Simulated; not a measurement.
(1) Predict a relaxed structure of Zn(CCH)2 (C₄H₂Zn), charge 0, singlet, at r2SCAN-D4/def2-SVP.

## Answers

(1) 
| atom | x (Å) | y (Å) | z (Å) |
| --- | --- | --- | --- |
| Zn1 | -0.005 | 0.003 | -0.004 |
| C2 | -1.294 | -0.071 | 1.333 |
| C3 | -2.140 | -0.122 | 2.217 |
| H4 | -2.885 | -0.166 | 2.993 |
| C5 | 1.288 | 0.075 | -1.340 |
| C6 | 2.142 | 0.122 | -2.215 |
| H7 | 2.894 | 0.161 | -2.985 |
Point group D∞h (tolerance 0.1 Å). The metal has 2 neighbours: C 1.86 Å, C 1.86 Å. This is one stationary point.

The r2SCAN-D4/def2-SVP relaxation behind this (7 atoms in its input) took 7 s (wall time) on 4 threads of Arm Neoverse V2. The host was shared, and the program was a development build.
